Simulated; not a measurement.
Rg0.2+, configuration [Xe] 4f(up 7, down 6.8) 5d10 5f14 6s2 6p6 6d10 7s1 (fractional occupations, a model configuration). Calculated with a radial shooting solver on a logarithmic mesh with Libxc functionals: scalar-relativistic Kohn-Sham, r2SCAN, spin-polarised, spherical densities, finite nucleus; open shells are filled with parallel spins first (spin-orbit coupling, left out, can overturn this in heavy ions); meta-GGA in the generalised Kohn-Sham scheme; Fermi nuclear charge, rms radius 6.05 fm (estimated from 0.836 A^(1/3) + 0.57 fm).

Unscreened Slater integrals over Kohn-Sham orbitals (hartree). They are taken over the spin-up orbitals.

integral,value
"F0(6d,6d)",0.49767
"F2(6d,6d)",0.25875
"F4(6d,6d)",0.17121
"F0(6d,7s)",0.40656
"G2(6d,7s)",0.14563
"F0(6d,6p)",0.58425
"F2(6d,6p)",0.27801
"G1(6d,6p)",0.30812
"G3(6d,6p)",0.19301
"F0(6d,5f)",0.63451
"F2(6d,5f)",0.17948
"F4(6d,5f)",0.087588
"G1(6d,5f)",0.058945
"G3(6d,5f)",0.053080
"G5(6d,5f)",0.042869
"F0(7s,7s)",0.36103
"F0(7s,6p)",0.44259
"G1(7s,6p)",0.048551
"F0(7s,5f)",0.46400
"G3(7s,5f)",0.018369
"F0(6p,6p)",0.75000
"F2(6p,6p)",0.41002
"F0(6p,5f)",0.88223
"F2(6p,5f)",0.35447
"G2(6p,5f)",0.16884
"G4(6p,5f)",0.13487
"F0(5f,5f)",1.2437
"F2(5f,5f)",0.63431
"F4(5f,5f)",0.42330
"F6(5f,5f)",0.31480

The run behind this needed 0.34 s (wall time) on one thread (processor not recorded).
